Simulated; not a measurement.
Reaction (redistribution): `CSB1O[SiH]1N` + `[SiH]O[SiH3]` → `N[SiH]1BO1` + `CS[Si]O[SiH3]`

Computed with an electronic-structure code on PBE0-D4/def2-TZVP structures; ΔE is electronic, products minus reactants. CBS: MP2 limit from def2 TZ/QZ plus the TZ coupled-cluster correction, frozen cores. Functionals use def2-TZVPP. Each species was taken in one conformer, which may not be the lowest.

`CSB1O[SiH]1N`:

```xyz
12

C     2.225   -1.396   -0.244
S     0.600   -2.138   -0.554
B    -0.452   -0.711   -0.513
O    -1.797   -0.579   -0.683
Si   -1.203    1.009   -0.326
N    -1.663    1.764    1.118
H     2.662   -1.855    0.642
H     2.113   -0.324   -0.089
H     2.871   -1.579   -1.102
H    -1.535    1.941   -1.424
H    -2.369    2.480    1.150
H    -1.452    1.386    2.025
```

`[SiH]O[SiH3]`:

Z-matrix (Å, degrees):
```
Si
O 1 1.652
H 1 1.483 2 108.5
H 1 1.486 2 109.8 3 120.4
H 1 1.483 2 108.5 3 -119.2
Si 2 1.645 1 142.3 3 -121.3
H 6 1.549 2 97.6 1 0.1
```

`N[SiH]1BO1`:

Z-matrix (Å, degrees):
```
Si
B 1 1.889
O 1 1.750 2 43.2
N 1 1.693 2 126.9 3 -94.8
H 1 1.478 2 125.8 3 79.4
H 2 1.192 1 166.9 3 174.6
H 4 1.006 1 122.7 2 150.7
H 4 1.005 1 123.1 2 -14.9
```

`CS[Si]O[SiH3]`:

Cartesian coordinates in Å:
```
C -0.105 -1.515 1.640
S 1.667 -1.389 1.289
Si 1.948 0.041 -0.278
O 0.393 0.510 -0.593
Si -0.443 1.524 -1.584
H -0.665 -0.834 1.002
H -0.271 -1.263 2.687
H -0.425 -2.540 1.460
H -1.380 0.718 -2.406
H 0.489 2.268 -2.471
H -1.208 2.480 -0.747
```

Q: Is it downhill or uphill in electronic energy at CCSD(T)/CBS, and by how much? (Estimate.)

A: the program gave: Downhill: ΔE = -10.4 kcal/mol.

Q: What do these levels give: revPBE-D4, r2SCAN0-D4, ωB97M-V, B2PLYP, CCSD(T)/def2-SVP, MP2/CBS(def2)? (Estimate.)

A: the program gave: revPBE-D4 -10.6, r2SCAN0-D4 -10.6, ωB97M-V -10.3, B2PLYP -10.1, CCSD(T)/def2-SVP -7.2, MP2/CBS(def2) -11.0 kcal/mol.

Largest T1 diagnostic among the species: 0.015.

Leaving LDA and LC-ωPBE aside and taking each functional with its dispersion term where it has one, the values, not all of them listed here, spread over 2.6 kcal/mol, from BLYP-D4 to B97M-V. At CCSD(T), def2-SVP lies +3.1 kcal/mol from the extrapolated value and def2-TZVPP +1.3 kcal/mol.

Wall times of runs on species here (7 to 12 atoms): revPBE-D4/def2-TZVPP single point (4 runs), 1.4 to 2.8 s each; PBE-D4/def2-TZVPP single point (4 runs), 1.6 to 3.8 s each; CCSD(T)/def2-SVP single point (4 runs), 1.4 to 9.5 s each; B97M-V/def2-TZVPP single point (4 runs), 4.5 to 13 s each; PBE0-D4/def2-TZVP relaxation (4 runs), 13 to 87 s each; PBE0-D4/def2-TZVP vibrational analysis (4 runs), 63 s to 3.8 min each. They ran on 2 to 4 threads of various AMD EPYC, Arm Neoverse and Intel Xeon processors (where recorded). Some hosts were shared, and the program was a development build.
